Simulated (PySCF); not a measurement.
Geometry (Å), atoms numbered from 1 in this order:
```xyz
16

Cu    0.0131   -0.0026    0.0613
C     0.0101   -0.0098    1.8850
N     0.0025   -0.0105    3.0502
C    -0.0088   -0.0106    4.4561
H     0.4654   -0.9281    4.8329
H    -1.0447    0.0341    4.8223
H     0.5432    0.8621    4.8335
N     0.0151    0.0013   -1.7865
Si    0.0193    1.5304   -2.5731
Si   -0.0192   -1.5242   -2.5801
H     1.2145    1.7506   -3.4606
H     0.0352    2.6342   -1.5525
H    -1.1872    1.7671   -3.4408
H    -1.2265   -1.7216   -3.4565
H    -0.0416   -2.6323   -1.5645
H     1.1753   -1.7741   -3.4604
```

Computed data (PySCF 2.14.0 with density-fitted response routines): coordinates at the PBE0-D3(BJ)/def2-SVP level, NMR shieldings at B3LYP/pcSseg-1 (pcSseg-2 on Cu)/GIAO. Single conformer, no solvent model, rapidly exchanging positions averaged, relativity neglected.

Chemical shifts δ = σref − σ; ¹³C and ¹H and ²⁹Si vs TMS; NH3 for ¹⁵N, all at this level.

```tsv
atoms	nucleus	count	δ (ppm)
H11/H12/H13/H14/H15/H16	¹H	6	4.80
C2	¹³C	1	147.4
N8	¹⁵N	1	6.5
H5/H6/H7	¹H	3	3.33
N3	¹⁵N	1	?
C4	¹³C	1	26.3
Si9/Si10	²⁹Si	2	?
```

Fill in the missing shifts.

Answers


- N3: 169.0 ppm, nitrogen bonded to 2 C
- Si9/Si10: -65.1 ppm, silicon bonded to N, 3 H

Shifts are as computed, not scaled to solution data. Of 1211 compounds with measured shifts, 218 miss one by over three times the rms of a fit or turn the order of signals round; such compounds aren't used in these exercises. Experimental scales use liquid or dissolved standards, which lie at an offset from isolated NH3 (liquid NH3: subtract about 20 ppm). Unscaled 15N shifts of sp2 nitrogen come out 20 to 40 ppm too high even then.

Run time: the B3LYP/pcSseg-1 Cu:pcSseg-2 NMR shielding run behind this (16 atoms in its input) took 1.7 min on one thread of AMD EPYC, with a peak memory of 1.3 GiB. The host was shared with other jobs, which can slow a run.
